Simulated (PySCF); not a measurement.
# A survey of 15N NMR shifts

- σ from GIAO-PBE0/pcSseg-1
- coordinates at the GFN2-xTB level
- code: PySCF
- non-relativistic, one conformer, one averaged value for each set of equivalent atoms, no solvent model

Shieldings were converted by a linear fit to measured shifts: 15N: δ = -148.07 − 0.921σ (rms 6.3 ppm, 71 shifts vs CH3NO2, solution or neat liquid). A few per cent of atoms miss by over 2 rms, more outside the fitted compound classes.

Question: Give the 15N shifts of `C#C[Si@@H](F)N[SiH2]CF`, `Cc1c(Cl)cnn1[SiH3]`, `N#CC#C[SiH2][C@H]([SiH3])OC=O`, `CN[Si@@H]1CC[Si@@H](OC)N1`, `N#C[C@]([SiH3])(C=O)C[SiH3]`, `CN[Si@@H]1CC[Si@](C)(N)O1`.

Answer: 
```csv
compound,environment,δ (ppm)
C#C[Si@@H](F)N[SiH2]CF,"nitrogen bonded to 2 Si, H",-375.4
[CH3:1][c:2]1[c:3]([Cl:4])[cH:5][n:6][n:7]1[SiH3:8],N6: pyridine-type nitrogen of an azole,-66.9
[CH3:1][c:2]1[c:3]([Cl:4])[cH:5][n:6][n:7]1[SiH3:8],N7: pyrrole-type ring nitrogen,-192.5
N#CC#C[SiH2][C@H]([SiH3])OC=O,nitrile nitrogen,-114.3
[CH3:1][NH:2][Si@@H:3]1[CH2:4][CH2:5][Si@@H:6]([O:7][CH3:8])[NH:9]1,"N9: nitrogen bonded to 2 Si, H, in a 5-membered ring",-351.7
[CH3:1][NH:2][Si@@H:3]1[CH2:4][CH2:5][Si@@H:6]([O:7][CH3:8])[NH:9]1,"N2: nitrogen bonded to C, Si, H",-365.7
N#C[C@]([SiH3])(C=O)C[SiH3],nitrile nitrogen,-105.0
[CH3:1][NH:2][Si@@H:3]1[CH2:4][CH2:5][Si@:6]([CH3:7])([NH2:8])[O:9]1,"N8: nitrogen bonded to Si, 2 H",-363.1
[CH3:1][NH:2][Si@@H:3]1[CH2:4][CH2:5][Si@:6]([CH3:7])([NH2:8])[O:9]1,"N2: nitrogen bonded to C, Si, H",-366.4
```

Question: Order these by 15N shift, lowest first.
A. CO[SiH2][C@@H]1C[Si@H]1C#N
B. C[C@@H]1CC[C@@H]1N[SiH2]F
C. C[SiH2]/C=C(\C#N)O[SiH3]
D. CC(=O)C#C[Si@H](N)[SiH3]

Answer: D (-378.5 ppm, nitrogen bonded to Si, 2 H), B (-341.6 ppm, nitrogen bonded to C, Si, H), C (-97.1 ppm, nitrile nitrogen), A (-61.2 ppm, nitrile nitrogen).

Time and hardware: 10 timed runs behind this (PBE0/pcSseg-1 NMR shielding; inputs of 15 to 23 atoms) took 43 s to 2.1 min of wall time each (median 65 s), on one thread of Arm Neoverse N1 or Arm Neoverse V1. The hosts were shared with other jobs.
